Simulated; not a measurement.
C$_{2}$H$_{5}$ClO$_{2}$Si (`O/C=C(\O)[SiH2]Cl`), charge 0, multiplicity 1.

(1) Give a relaxed structure at PBE0-D4/def2-TZVP (the Gaussian-basis code of the program). (Best estimate.)

Answers

(1) The calculation gave: 
Cartesian coordinates in Å:
```
O 1.036 0.496 2.260
C 0.161 -0.041 1.399
C 0.245 0.093 0.069
O 1.335 0.805 -0.407
Si -0.936 -0.722 -1.079
Cl -1.546 0.716 -2.439
H 1.687 0.987 1.739
H -0.626 -0.612 1.875
H 1.075 1.293 -1.194
H -2.103 -1.224 -0.319
H -0.327 -1.792 -1.903
```
This is one stationary point; other conformers may exist.

Wall-clock time of a run on this molecule (11 atoms): PBE0-D4/def2-TZVP relaxation, 2 min. It ran on 4 threads of Arm Neoverse V1. The host was shared with other jobs. The program was a development build.
